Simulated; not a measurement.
Species: Po4+. Configuration: [Hg] (the NIST ground configuration). All-electron calculation, scalar-relativistic Kohn-Sham, RPBE, spin-unpolarised, spherical densities, finite nucleus; Fermi nuclear charge, rms radius 5.5628 fm. Program: a radial shooting solver on a logarithmic mesh with Libxc functionals.

Local quantities along the radius. ELF = 1/(1 + alpha^2) is the electron localisation function; alpha = (tau - tau_W)/tau_unif compares the Pauli kinetic energy density with that of the uniform gas; r v_xc is r times the local exchange-correlation potential (hartree bohr); -r V(r) is the screened charge that the Kohn-Sham potential presents (atomic units). tau is taken from the large components.

| r (bohr) | ELF | alpha | r v_xc | -r V(r) |
|---|---|---|---|---|
| 0.00124 | 0.999 | 0.02388 | -0.1691 | 83.36 |
| 0.001667 | 0.999 | 0.02730 | -0.1959 | 83.11 |
| 0.002224 | 0.999 | 0.03251 | -0.2297 | 82.79 |
| 0.00299 | 0.998 | 0.04121 | -0.2722 | 82.36 |
| 0.003987 | 0.997 | 0.05573 | -0.3202 | 81.80 |
| 0.005361 | 0.993 | 0.08334 | -0.3741 | 81.05 |
| 0.00715 | 0.981 | 0.1376 | -0.4265 | 80.11 |
| 0.009613 | 0.936 | 0.2618 | -0.4734 | 78.86 |
| 0.01282 | 0.773 | 0.5414 | -0.5048 | 77.32 |
| 0.01724 | 0.460 | 1.084 | -0.5215 | 75.31 |
| 0.02299 | 0.335 | 1.410 | -0.5545 | 72.89 |
| 0.03091 | 0.506 | 0.9874 | -0.6782 | 69.90 |
| 0.04123 | 0.719 | 0.6258 | -0.8227 | 66.36 |
| 0.05543 | 0.691 | 0.6691 | -0.9005 | 62.01 |
| 0.07393 | 0.414 | 1.191 | -0.8926 | 57.07 |
| 0.0994 | 0.421 | 1.172 | -0.9930 | 51.36 |
| 0.1326 | 0.691 | 0.6695 | -1.206 | 45.30 |
| 0.1782 | 0.574 | 0.8615 | -1.207 | 38.63 |
| 0.2377 | 0.293 | 1.553 | -1.115 | 31.91 |
| 0.3196 | 0.641 | 0.7482 | -1.421 | 25.30 |
| 0.4263 | 0.677 | 0.6904 | -1.472 | 19.39 |
| 0.5731 | 0.346 | 1.373 | -1.220 | 14.41 |
| 0.7644 | 0.481 | 1.039 | -1.245 | 10.75 |
| 1.028 | 0.669 | 0.7029 | -1.291 | 7.947 |
| 1.371 | 0.511 | 0.9774 | -1.121 | 6.153 |
| 1.843 | 0.371 | 1.303 | -0.8759 | 5.162 |
| 2.458 | 0.326 | 1.437 | -0.5632 | 4.615 |
| 3.305 | 0.220 | 1.883 | -0.5696 | 4.574 |
| 4.408 | 0.048 | 4.452 | -0.2249 | 4.225 |

On this mesh the ELF has minima near r = 0.023, 0.086, 0.24, 0.66 bohr, which separate the shells, and maxima near 0.048 (0.74), 0.15 (0.70), 0.37 (0.72), 1.0 (0.67).

Run time: the calculation behind this took 0.19 s (wall time) on one thread (processor not recorded).
